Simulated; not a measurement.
Vertical singlet–triplet gap (eV) of eight boron compounds: PBE beside PBE0, computed with an electronic-structure code for isolated molecules in the bases named; differences from unrounded values. The eight are the first of their class met in an unordered collection, after screening for sound electronic states; none was chosen by its value. Functionals give these values as differences of separate SCF runs (ΔSCF), EOM-CCSD as a root; each molecule has one DFT geometry for both levels.

```json
[
 {"molecule": "B(Br)2(NH2) (BBr₂H₂N), SMILES NB(Br)Br", "basis": "def2-SVPD", "PBE0": "5.80", "PBE": "5.46", "difference": "-0.34"},
 {"molecule": "C3H4BClO, SMILES C#CB(Cl)OC", "basis": "def2-SVPD", "PBE0": "4.50", "PBE": "4.52", "difference": "0.02"},
 {"molecule": "B(Me)2(NH2) (C2H8BN), SMILES CB(C)N", "basis": "def2-SVPD", "PBE0": "6.72", "PBE": "6.46", "difference": "-0.26"},
 {"molecule": "B3H3O3, SMILES B1OBOBO1", "basis": "def2-SVPD", "PBE0": "6.95", "PBE": "6.15", "difference": "-0.79"},
 {"molecule": "B(Cl)(Me)(OMe) (C₂H₆BClO), SMILES O(C)B(C)Cl", "basis": "def2-SVPD", "PBE0": "6.72", "PBE": "6.24", "difference": "-0.48"},
 {"molecule": "B(H)(Me)(NHMe) (C2H8BN), SMILES CBNC", "basis": "def2-SVPD", "PBE0": "5.88", "PBE": "5.77", "difference": "-0.11"},
 {"molecule": "B(Cl)2(Me)(OH2) (CH₅BCl₂O), SMILES CB(Cl)Cl.O (of its parts, which are bonded in the computed structure), neutral, multiplicity 1", "basis": "def2-SVPD", "PBE0": "7.04", "PBE": "6.39", "difference": "-0.65"},
 {"molecule": "C₂H₅BBrF, SMILES FB(Br)CC", "basis": "def2-SVPD", "PBE0": "5.95", "PBE": "5.59", "difference": "-0.37"}
]
```

PBE lies below PBE0 in 7 and above it in 1 of the eight; the mean signed difference is -0.37 and the largest -0.79 eV.
